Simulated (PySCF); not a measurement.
Excitations are Tamm–Dancoff values on a coarser integration grid. The basis has no diffuse functions, so Rydberg states are missing or too high.

## CHBO$_{2}$ (charge 0, multiplicity 1)

All values below come from ωB97X-D3(BJ)/def2-TZVP // B3LYP-D3(BJ)/def2-TZVP in PySCF 2.14.0. In this run the drawn ring O=C1BO1 fell apart on relaxation into HBO and CO, so the values are those of a weakly bound HBO···CO pair, not of a single molecule.

```
Item                                                                 Result
-------------------------------------------  ------------------------------
HOMO                                                              -12.81 eV
dipole moment                                                        2.70 D
LUMO                                                                1.48 eV
HOMO–LUMO gap                                                      14.29 eV
S1 excitation (TDA)                                                 8.10 eV
S1 oscillator strength                                                0.001
brightest of the four lowest singlets (TDA)                         8.81 eV
T1 excitation (TDA)                                                 6.43 eV
S1–T1 gap (TDA)                                                     1.67 eV
vertical ionisation energy (Delta-SCF)                             13.05 eV
total energy                                                   -214.1644 Ha
cost                                         around 60 core-seconds (rough)
```

```xyz
5

O      2.5617    -0.6816     0.0492
C      1.4825    -0.9775     0.1559
B     -1.3490     0.5411    -0.0657
O     -0.7049     1.5245    -0.3056
H     -1.9904    -0.4065     0.1663
```
Charge 0, spin multiplicity 1.
